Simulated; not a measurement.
Calculated with an electronic-structure code (gas phase, PBE0-D4/def2-TZVP geometries, no zero-point term in ΔE). CCSD(T)/CBS adds triple-zeta CCSD(T) − MP2 to the extrapolated MP2 energy (def2 sets, frozen cores). DFT in def2-TZVPP. For As outer-core shells are correlated without core-valence functions, which leaves a few kJ/mol of doubt a bond. Scalar relativity is left out up to krypton. One conformer a species, not always the lowest.

Consider the substitution at a C–O bond: `F[SiH2]OC[SiH3]` + arsine → `[SiH3]C[AsH2]` + `O[SiH2]F`.

```json
{"level": "ωB97M-V", "ΔE (kJ/mol)": "-80.9"}
{"level": "PBE", "ΔE (kJ/mol)": "-79.0"}
```

Q: What does CCSD(T)/CBS give? (Estimate.)

A: Computed: -88.1 kJ/mol. The listed levels differ from it by 7.2, 9.1 kJ/mol.

Largest T1 diagnostic among the species: 0.012.

From PBE to PBE0 (25 % exact exchange), in def2-TZVPP and without D4, ΔE moves by −3.2 kJ/mol. In def2-TZVPP, CCSD(T) changes the Hartree–Fock value by −15.7 kJ/mol (the triples alone add −1.8 kJ/mol) and MP2 changes it by −27.1 kJ/mol.

CCSD(T)/CBS has its own doubt, a few kJ/mol and more with outer-core shells, so smaller differences from it don't rank the levels.

Wall times of runs on species here (4 to 12 atoms): PBE0-D4/def2-TZVPP single point (4 runs), 0.35 to 5.5 s each; CCSD(T)/def2-TZVPP single point (4 runs), 0.95 s to 4.2 min each. They ran on 2 to 4 threads of Arm Neoverse V1 (where recorded). Some hosts were shared with other jobs. The program was a development build.
